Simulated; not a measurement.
A set of 12 reactions (ligand exchange), with CCSD(T)/CBS values in kJ/mol:

| reaction | ΔE |
| --- | --- |
| `N[SiH](F)S` + HCl → `N[SiH](S)Cl` + H–F | 43.9 |
| `[SiH3][N]([SiH3])[GeH3]` + `O[SiH](F)S` → `O[SiH](F)[S][GeH3]` + `[SiH3]N[SiH3]` | -35.0 |
| `[CH3][In]([SH])[SH]` + H–F → `[F][In]([SH])[SH]` + CH₄ | -71.0 |
| `OBC(F)S` + `O[SiH2][SiH3]` → `OBO[SiH2][SiH3]` + `FCS` | -131.1 |
| `O[SiH](F)[SiH2]Br` + `O[SiH3]` → `[SiH3]O[SiH2]Br` + `O[SiH2]F` | -129.1 |
| `B[SiH2]N[SiH3]` + `N[SiH3]` → `[SiH3]N[SiH3]` + `B[SiH2]N` | -0.3 |
| `C[CH2][Cd][F]` + H₂S → `[F][Cd][SH]` + `CC` | -108.0 |
| `[NH2][GeH2][CH]=S` + NH₃ → `[NH2][GeH2][NH2]` + `C=S` | -17.6 |
| `C=N[SiH2]N[SiH3]` + H₂S → `[SiH3]N[SiH2]S` + `C=N` | -20.5 |
| `CS[SiH](O)S` + NH₃ → `N[SiH](O)S` + CH₃SH | 3.6 |
| `[GeH3][NH][GeH3]` + CH₃OH → `C[O][GeH3]` + `[NH2][GeH3]` | -12.6 |
| `[NH2][Ge][Cl]` + H–F → `[NH2][Ge][F]` + HCl | 14.1 |

Calculated with an electronic-structure code (gas phase, PBE0-D4/def2-TZVP geometries, no zero-point term in ΔE). CCSD(T)/CBS is the MP2 limit (def2-TZVPP, def2-QZVPP) plus CCSD(T) − MP2 in def2-TZVPP, frozen cores. This one scheme is used for every species. DFT in def2-TZVPP. B3LYP here is the variant with VWN-RPA as its local correlation; programs differ in this. Elements past krypton have def2 core potentials. For Br, Cd, Ge, In outer-core shells are correlated without core-valence functions, which leaves a few kJ/mol of doubt a bond. Scalar relativity is left out up to krypton. One conformer a species, not always the lowest.

(1) Give the mean, mean absolute and largest difference (level minus CCSD(T)/CBS, kJ/mol) for: PBE-D4, r2SCAN-D4, B3LYP-D4, ωB97M-V, PBE, B3LYP, HF/def2-TZVPP, CCSD/def2-TZVPP, CCSD(T)/def2-TZVPP, HF/def2-QZVPP, MP2/def2-QZVPP, SCS-MP2/def2-QZVPP, HF/CBS(def2), MP2/CBS(def2). (Estimate.)

The largest T1 diagnostic in the set is 0.016, for `C=S` (customary mark 0.02).

CCSD(T)/CBS is a level of theory with its own doubt, and the functionals carry their triple-zeta basis error, so these figures describe this set and don't rank the functionals.

Results:

(1) The program gave:
```json
{"level": "PBE-D4", "mean": "2.7", "mean absolute": "7.9", "largest": "31.0"}
{"level": "r2SCAN-D4", "mean": "-1.4", "mean absolute": "4.2", "largest": "-13.7"}
{"level": "B3LYP-D4", "mean": "-1.4", "mean absolute": "3.9", "largest": "-12.3"}
{"level": "ωB97M-V", "mean": "-2.0", "mean absolute": "2.9", "largest": "-7.1"}
{"level": "PBE", "mean": "1.3", "mean absolute": "7.6", "largest": "29.8"}
{"level": "B3LYP", "mean": "-3.7", "mean absolute": "6.4", "largest": "-18.2"}
{"level": "HF/def2-TZVPP", "mean": "-10.9", "mean absolute": "15.0", "largest": "-27.9"}
{"level": "CCSD/def2-TZVPP", "mean": "-0.8", "mean absolute": "4.1", "largest": "-7.7"}
{"level": "CCSD(T)/def2-TZVPP", "mean": "0.6", "mean absolute": "3.1", "largest": "8.9"}
{"level": "HF/def2-QZVPP", "mean": "-11.5", "mean absolute": "16.1", "largest": "-30.8"}
{"level": "MP2/def2-QZVPP", "mean": "0.4", "mean absolute": "3.0", "largest": "-9.3"}
{"level": "SCS-MP2/def2-QZVPP", "mean": "-1.7", "mean absolute": "3.5", "largest": "-13.0"}
{"level": "HF/CBS(def2)", "mean": "-11.6", "mean absolute": "16.3", "largest": "-31.1"}
{"level": "MP2/CBS(def2)", "mean": "0.4", "mean absolute": "3.2", "largest": "-7.7"}
```

Wall times of runs on species here (2 to 13 atoms): PBE-D4/def2-TZVPP single point (42 runs), 0.2 to 3.6 s each on 2 to 4 threads; B3LYP-D4/def2-TZVPP single point (42 runs), 0.25 to 8 s each on 2 to 4 threads; B97M-V/def2-TZVPP single point (39 runs), 0.45 to 13 s each on 2 to 4 threads; PBE0-D4/def2-TZVP relaxation (42 runs), 0.6 s to 2.6 min each on 2 to 4 threads, plus one NVIDIA H100 GPU for one of the runs; MP2/def2-QZVPP single point (30 runs), 2.6 to 39 s each on 2 to 4 threads, plus one NVIDIA H100 GPU for one of the runs; PBE0-D4/def2-TZVP vibrational analysis (39 runs), 1.2 s to 4 min each on 2 to 4 threads, plus one NVIDIA H100 GPU for one of the runs. They ran on various AMD EPYC, Arm Neoverse and Intel Xeon processors (where recorded). Some hosts and some GPUs were shared, and the program was a development build.
